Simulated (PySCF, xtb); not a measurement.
Ga(F)2(OH)(SH2) (F2GaH3OS), SMILES S.[OH][Ga]([F])[F] (of its parts, which are bonded in the computed structure), neutral, multiplicity 1. Other conformers were not sampled.

Harmonic wavenumbers (cm⁻¹) from GFN2-xTB in xtb at its own minimum, in rising order: 26, 71, 109, 138, 147, 172, 211, 250, 427, 467, 484, 498, 534, 657, 1099, 2370, 2381, 3654.

**Question.** What does PBE-D3(BJ)/def2-SVP (PySCF) give at its own minimum? (An estimate is asked for; the answer gives what the named calculation found.)

**Answer.** 52, 97, 146, 158, 180, 190, 206, 239, 413, 453, 613, 688, 701, 836, 1145, 2583, 2614, 3732. Paired by order, the mean absolute difference is 80 cm⁻¹ and the zero-point energies are 19.6 and 21.5 kcal/mol.
